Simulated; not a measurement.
Species: Po+. Configuration: [Hg] 6p(up 3, down 0) (the NIST ground configuration). Method: scalar-relativistic Kohn-Sham, r2SCAN, spin-polarised, spherical densities, finite nucleus; meta-GGA in the generalised Kohn-Sham scheme; Fermi nuclear charge, rms radius 5.5628 fm; computed with a radial shooting solver on a logarithmic mesh with Libxc functionals.

Radial electron density D(r) = 4 pi r^2 rho(r):

```
   r/bohr * D(r) (the largest magnitude, 156, reaches the edge; | marks zero)
   0.0011 |     *
 0.001491 |       *
 0.002004 |           *
 0.002716 |                 *
 0.003681 |                       *
 0.004989 |                               *
 0.006761 |                                     *
 0.009163 |                                        *
  0.01242 |                                        *
  0.01683 |                                     *
  0.02263 |                                     *
  0.03067 |                                            *
  0.04156 |                                                      *
  0.05633 |                                                      *
  0.07634 |                                             *
   0.1035 |                                               *
   0.1402 |                                                    *
     0.19 |                                     *
   0.2555 |                              *
   0.3463 |                                   *
   0.4693 |                       *
    0.636 |           *
   0.8619 |        *
    1.168 |     *
    1.583 |  *
    2.146 |*
    2.885 |*
     3.91 *
    5.299 *
    7.181 *
```

D(r) has 4 maxima, at r = 0.0102, 0.0480, 0.134, 0.341 bohr, and minima at 0.0199, 0.0854, 0.242 bohr, inside which lie 1.87, 10.96, 30.10 electrons.

The calculation behind this took 0.42 s on one thread (processor not recorded).
